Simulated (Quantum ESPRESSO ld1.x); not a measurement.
Task: These are the eigenvalues of the occupied orbitals of an atom or ion with whole-number occupations (eV). Calculated with ld1.x of Quantum ESPRESSO 7.5: Dirac Kohn-Sham, LDA (Slater exchange, VWN5 correlation), spin-unpolarised, spherical densities, point nucleus.

| orbital | eigenvalue |
|---|---|
| 1s1/2 | -98412.4 |
| 2s1/2 | -17930.0 |
| 2p1/2 | -17252.9 |
| 2p3/2 | -14504.1 |
| 3s1/2 | -4420.01 |
| 3p1/2 | -4113.04 |
| 3p3/2 | -3491.40 |
| 3d3/2 | -2992.98 |
| 3d5/2 | -2862.79 |
| 4s1/2 | -1076.78 |
| 4p1/2 | -941.676 |
| 4p3/2 | -785.148 |
| 4d3/2 | -566.522 |
| 4d5/2 | -537.367 |
| 4f5/2 | -251.651 |
| 4f7/2 | -244.603 |
| 5s1/2 | -232.470 |
| 5p1/2 | -183.373 |
| 5p3/2 | -150.336 |
| 5d3/2 | -79.9819 |
| 5d5/2 | -75.4870 |
| 6s1/2 | -51.1908 |
| 6p1/2 | -38.4804 |
| 6p3/2 | -33.5738 |

Which element is it, and in what charge state? The configuration may be excited. Open shells, if any, are shared by 2j + 1.

Result: Z = 86, radon, charge +3: Rn3+ in [Hg] 6p3. The list shows which subshells hold electrons but not how many an open one holds; the 1s level, -3616.6 hartree, gives Z - s = 85.0 by -(Z - s)^2/2, which with screening and relativity narrows Z to a few neighbours, and the depths of the outer levels then fix element, charge and occupations together.

The run behind this took 0.96 s (wall time) on one thread of Intel Xeon at 2.6 GHz. The host was shared with other jobs.
